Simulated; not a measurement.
Program: an electronic-structure code. Geometries: PBE0-D4/def2-TZVP. ΔE: electronic, gas phase. CCSD(T)/CBS adds triple-zeta CCSD(T) − MP2 to the extrapolated MP2 energy (def2 sets, frozen cores). This one scheme is used for every species. DFT in def2-TZVPP. For As outer-core shells are correlated without core-valence functions, which leaves a few kJ/mol of doubt a bond. Scalar relativity is left out up to krypton. One conformer a species, not always the lowest.

Reaction (cleavage of the Si–As bond): `C[As](C)[SiH3]` + `NBF` → `FBN[SiH3]` + `C[AsH]C`

| level | ΔE (kJ/mol) |
| --- | --- |
| r2SCANh-D4 | -10.5 |
| MP2/def2-QZVPP | -14.4 |

Question: What does CCSD(T)/CBS give? (An estimate is asked.)

Answer: Computed: -14.3 kJ/mol. The listed levels differ from it by 3.8, -0.1 kJ/mol.

Largest T1 diagnostic among the species: 0.012.

The D4 term adds +5.6 kJ/mol with B3LYP and +3.3 kJ/mol with PBE0; it sums over pairs of atoms, weighted by their polarisabilities, and B3LYP, whose exchange is more repulsive, gets the larger term. In def2-TZVPP, CCSD(T) changes the Hartree–Fock value by +18.6 kJ/mol (the triples alone add +3.2 kJ/mol) and MP2 changes it by +19.8 kJ/mol. Leaving LDA and LC-ωPBE aside and taking each functional with its dispersion term where it has one, the values, not all of them listed here, spread over 20.6 kJ/mol, from CAM-B3LYP-D4 to PBE-D4.

B3LYP here is the variant with VWN-RPA as its local correlation; programs differ in this.

CCSD(T)/CBS has its own doubt, a few kJ/mol and more with outer-core shells, so smaller differences from it don't rank the levels.

Wall times of runs on species here (6 to 13 atoms): LC-wPBE/def2-TZVPP single point, 1.7 s on 2 threads; CAM-B3LYP-D4/def2-TZVPP single point (4 runs), 0.55 to 5 s each on 2 to 4 threads; MP2/def2-QZVPP single point (3 runs), 12 to 35 s each on 2 to 4 threads; CCSD(T)/def2-QZVPP single point, 2.8 min on 2 threads. The processor was Intel Xeon 6975P-C (where recorded). Some hosts were shared, so the times are rough. The program was a development build.
